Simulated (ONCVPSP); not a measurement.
# Building the ONCV potential for cerium (Ce) (LDA (Perdew-Wang 92), scalar-relativistic).

Input for ONCVPSP 4.0.1:

```
# ATOM AND REFERENCE CONFIGURATION
# atsym  z   nc   nv     iexc    psfile
  Ce 58.00   11    3  -001012      upf
#
#   n    l    f
    1    0    2.00
    2    0    2.00
    2    1    6.00
    3    0    2.00
    3    1    6.00
    3    2   10.00
    4    0    2.00
    4    1    6.00
    4    2   10.00
    5    0    2.00
    5    1    6.00
    4    3    0.50
    5    2    1.50
    6    0    2.00
#
# PSEUDOPOTENTIAL AND OPTIMIZATION
# lmax
    3
#
#   l,   rc,      ep,       ncon, nbas, qcut
    0    3.40    0.00    4    7    1.70
    1    3.70    0.02    4    7    2.50
    2    3.65    0.00    5    9    4.00
    3    0.95    0.00    5    9   17.20
#
# LOCAL POTENTIAL
# lloc, lpopt,  rc(5),   dvloc0
    3    5    0.95    0.00
#
# VANDERBILT-KLEINMAN-BYLANDER PROJECTORs
# l, nproj, debl
    0    2    2.10
    1    2    2.70
    2    1    3.40
    3    0    2.50
#
# MODEL CORE CHARGE
# icmod, fcfact, rcfact
    2    0.50    1.15
#
# LOG DERIVATIVE ANALYSIS
# epsh1, epsh2, depsh
   -2.00    5.00    0.02
#
# OUTPUT GRID
# rlmax, drl
    6.00    0.01
#
# TEST CONFIGURATIONS
# ncnf
    4
# nvcnf
#   n    l    f
    3
    4    3    1.00
    5    2    1.00
    6    0    2.00
#
    3
    4    3    1.00
    5    2    1.00
    6    0    1.00
#
    3
    4    3    1.00
    5    2    1.00
    6    0    0.00
#
    3
    4    3    1.00
    5    2    1.00
    6    0    1.50
#
```

Command:

```bash
oncvpsp.x < Ce.dat > Ce.out
```

Resulting log (shortened: citation, most of the input echo, consistency checks and plot data are left out):

```
ONCVPSP  (Optimized Norm-Conservinng Vanderbilt PSeudopotential)
scalar-relativistic version 4.0.1

#   n    l    f        energy (Ha)
    1    0    2.00    -1.4785507E+03
    2    0    2.00    -2.3689945E+02
    2    1    6.00    -2.1228503E+02
    3    0    2.00    -5.1129984E+01
    3    1    6.00    -4.3301273E+01
    3    2   10.00    -3.2149873E+01
    4    0    2.00    -1.0447790E+01
    4    1    6.00    -7.8858480E+00
    4    2   10.00    -4.1958483E+00
    5    0    2.00    -1.5579366E+00
    5    1    6.00    -9.0392397E-01
    4    3    0.50    -3.1417274E-01
    5    2    1.50    -1.3534911E-01
    6    0    2.00    -1.4781682E-01

Reference configufation results
  iterations    27
  all-electron total energy (Ha)   -8.85381918D+03

Begin loop to  construct optimized pseudo wave functions
and semi-local pseudopoentials for all angular momenta

   Wellstate for l =  0  n =  9
     eigenvalue =   1.9522
     asymptotic potential =   2.4522
     half-point radius =  6.3876

Calculating optimized projector #   1

 for l=   0

    Fraction of norm inside rc  0.303705
    Optimizing pswf for qcut=   1.70 a_B^-1,  ecut=   1.44 Ha
    Residual kinetic energy error=  1.63D-03 Ha

    Energy error per electron        Cutoff
         Ha          eV             Ha
         0.01000     0.27211        0.86
         0.00100     0.02721        1.72
         0.00010     0.00272        4.88
         0.00001     0.00027        8.17

Calculating optimized projector #   2

 for l=   0

    Fraction of norm inside rc  0.164432
    Optimizing pswf for qcut=   1.70 a_B^-1,  ecut=   1.44 Ha
    Residual kinetic energy error=  3.45D-01 Ha

    Energy error per electron        Cutoff
         Ha          eV             Ha
         0.01000     0.27211        5.53
         0.00100     0.02721       11.37
         0.00010     0.00272       13.58
         0.00001     0.00027       15.26

WARNING wellstate: moderately localized bound state found for n= 6 l=  1
WARNING scattering state with energy  0.05000000
WARNING will be used for the first projector

   Wellstate for l =  1  n =  7
     eigenvalue =   0.0500
     asymptotic potential =   0.5500
     half-point radius = 26.2639

   Wellstate for l =  1  n = 10
     eigenvalue =   2.7500
     asymptotic potential =   3.2500
     half-point radius =  6.8860

Calculating optimized projector #   1

 for l=   1

    Fraction of norm inside rc  0.066207
    Optimizing pswf for qcut=   2.50 a_B^-1,  ecut=   3.12 Ha
    Residual kinetic energy error=  3.36D-05 Ha

    Energy error per electron        Cutoff
         Ha          eV             Ha
         0.01000     0.27211        0.28
         0.00100     0.02721        0.87
         0.00010     0.00272        1.76
         0.00001     0.00027        8.56

Calculating optimized projector #   2

 for l=   1

    Fraction of norm inside rc  0.176617
    Optimizing pswf for qcut=   2.50 a_B^-1,  ecut=   3.12 Ha
    Residual kinetic energy error=  1.73D-01 Ha

    Energy error per electron        Cutoff
         Ha          eV             Ha
         0.01000     0.27211        6.85
         0.00100     0.02721       12.75
         0.00010     0.00272       14.84
         0.00001     0.00027       17.31

Calculating optimized projector #   1

 for l=   2

    Fraction of norm inside rc  0.795369
    Optimizing pswf for qcut=   4.00 a_B^-1,  ecut=   8.00 Ha
    Residual kinetic energy error=  4.75D-06 Ha

    Energy error per electron        Cutoff
         Ha          eV             Ha
         0.01000     0.27211        4.25
         0.00100     0.02721        5.62
         0.00010     0.00272        6.72
         0.00001     0.00027        7.68

Calculating optimized projector #   1

 for l=   3

    Fraction of norm inside rc  0.528323
    Optimizing pswf for qcut=  17.22 a_B^-1,  ecut= 148.27 Ha
    Residual kinetic energy error=  9.70D-05 Ha

    Energy error per electron        Cutoff
         Ha          eV             Ha
         0.01000     0.27211      113.76
         0.00100     0.02721      132.02
         0.00010     0.00272      149.05
         0.00001     0.00027      346.35

Construct Vanderbilt / Kleinmman-Bylander projectors

B matrix Hermiticity error, ll=   0
   1   2    6.3051E-05

  Orthonormal projector coefficients  1.6837E+01  1.1816E+00

B matrix Hermiticity error, ll=   1
   1   2    2.5720E-05

  Orthonormal projector coefficients  7.6176E+00  5.8764E-01

Model core correction analysis
  based on d2Exc/dn_idn_j

d2excae - all-electron derivatives

   -1.897851D-02   -4.396661D-03   -1.479203D-03
   -4.396542D-03   -1.594881D-02   -1.200314D-02
   -1.479116D-03   -1.200029D-02   -2.064070D-02

d2excps - pseudofunction derivatives with no core correction

   -2.693051D-01   -2.250484D-02   -2.611390D-03
   -2.259191D-02   -3.775130D-02   -1.782465D-02
   -2.617421D-03   -1.782642D-02   -2.349971D-02

rms 2nd derivative error    8.424588E-02

amplitude prefactor, scale prefactor
   18.1044    1.0853

d2excps - pseudofunction derivatives with core correction

   -1.235258D-01   -8.537385D-03   -1.240391D-03
   -8.539472D-03   -1.968599D-02   -1.329922D-02
   -1.240453D-03   -1.329633D-02   -2.123661D-02

rms 2nd derivative error    3.493208E-02

Pseudoatom total energy   -2.739101

Diagnostic tests using Vanderbilt-Kleinman-Bylander pseudopotentials
  1 or more projectors used as specified by nproj input data

   l    rcore       rmatch      e in        delta e   norm test  slope test

   0   3.4008892   3.5041476  -0.1478168  -0.0000001   1.0000075   0.9999945
   0   3.4008892   3.5041476   1.9521832   0.0000223   0.9999428   0.9999428

   1   3.7201649   3.8331172   0.0500000   0.0000005   1.0000340   1.0000340
   1   3.7201649   3.8331172   2.7500000   0.0000129   1.0000908   1.0000908

   2   3.6539975   3.7649408  -0.1353491  -0.0000001   0.9999994   1.0000020

   3   0.9510921   0.9799693  -0.3141727   0.0001148   1.0000304   0.9998473

 Testing for bound ghosts
   n   l    E NL Schr. Eq   E Basis Diag.   E Cutoff

       0                      -31.911527     16.10  WARNING - GHOST(-)
       0                       -7.228561     16.10  WARNING - GHOST(-)
   1   0       -0.147817       -0.146739     16.10

       1                      -23.420749     15.92  WARNING - GHOST(-)
       1                       -0.985341     15.92  WARNING - GHOST(-)
       1                       -0.049116     15.92  WARNING - GHOST(-)

       2                       -8.333505     25.84  WARNING - GHOST(-)
   3   2       -0.135349       -0.135186     25.84

 Testing for highly-localized positive-energy ghosts
       l    <radius>/rc     E Basis Diag.   E Cutoff

       0        0.361808        1.665346     16.10  WARNING - GHOST(+)

Test configuration 0

   n   l     f        eae           eps        diff
   1   0  2.0000-1478.55067198
   2   0  2.0000 -236.89945164
   2   1  6.0000 -212.28503446
   3   0  2.0000  -51.12998354
   3   1  6.0000  -43.30127346
   3   2 10.0000  -32.14987300
   4   0  2.0000  -10.44778972
   4   1  6.0000   -7.88584796
   4   2 10.0000   -4.19584827
   5   0  2.0000   -1.55793663
   5   1  6.0000   -0.90392397
   4   3  0.5000   -0.31417274   -0.31405796    1.15D-04
   5   2  1.5000   -0.13534911   -0.13534925   -1.44D-07
   6   0  2.0000   -0.14781682   -0.14781696   -1.40D-07

    Total energies and differences
      AE_ref= -8.85381918D+03  AE_tst= -8.85381918D+03  dif=  0.00D+00
      PS_ref= -2.73910066D+00  PS_tst= -2.73910066D+00  dif= -2.66D-15
      PSP excitation error=  2.66D-15

Test configuration 1

psatom: WARNING lschvkbb convergence error n,l,iter=   4   3   1
ea(ii),et,emin,emax -2.062946E-01 -1.856652E-01 -1.856652E-01 -1.856652E-01
run_config: WARNING for fully non-local PS atom, stg. 2
 WARNING no output for configuration 2

Test configuration 2

   n   l     f        eae           eps        diff
   1   0  2.0000-1478.64279825
   2   0  2.0000 -236.97752618
   2   1  6.0000 -212.36541211
   3   0  2.0000  -51.18521955
   3   1  6.0000  -43.35706113
   3   2 10.0000  -32.20786842
   4   0  2.0000  -10.51867157
   4   1  6.0000   -7.96107063
   4   2 10.0000   -4.27912661
   5   0  2.0000   -1.71645617
   5   1  6.0000   -1.07510481
   4   3  1.0000   -0.42611585   -0.38604023    4.01D-02
   5   2  1.0000   -0.32152603   -0.31385693    7.67D-03
   6   0  1.0000   -0.32146457   -0.32277018   -1.31D-03

    Total energies and differences
      AE_ref= -8.85381918D+03  AE_tst= -8.85365647D+03  dif=  1.63D-01
      PS_ref= -2.73910066D+00  PS_tst= -2.56655070D+00  dif=  1.73D-01
      PSP excitation error= -9.84D-03

Test configuration 3

   n   l     f        eae           eps        diff
   1   0  2.0000-1478.90121945
   2   0  2.0000 -237.23467297
   2   1  6.0000 -212.62262673
   3   0  2.0000  -51.44197493
   3   1  6.0000  -43.61382067
   3   2 10.0000  -32.46462571
   4   0  2.0000  -10.77499307
   4   1  6.0000   -8.21733889
   4   2 10.0000   -4.53524333
   5   0  2.0000   -1.97023903
   5   1  6.0000   -1.32661440
   4   3  1.0000   -0.68057894   -0.63847320    4.21D-02
   5   2  1.0000   -0.55224299   -0.54434627    7.90D-03

    Total energies and differences
      AE_ref= -8.85381918D+03  AE_tst= -8.85323969D+03  dif=  5.79D-01
      PS_ref= -2.73910066D+00  PS_tst= -2.14832586D+00  dif=  5.91D-01
      PSP excitation error= -1.13D-02

Test configuration 4

psatom: WARNING lschvkbb convergence error n,l,iter=   4   3   1
ea(ii),et,emin,emax -3.112263E-01 -2.801037E-01 -2.801037E-01 -2.801037E-01
run_config: WARNING for fully non-local PS atom, stg. 2
 WARNING no output for configuration 5
```

Note: ghosts flagged at negative energy: s at -868.4 eV, s at -196.7 eV, p at -637.3 eV, p at -26.8 eV, d at -226.8 eV (a further GHOST(-) flag falls on a real empty level of the atom); GHOST(+) flagged for s at 45.3 eV. A true bound ghost makes a file unfit for plane-wave use.

The run took about 5.5 s on one core of a shared server CPU.
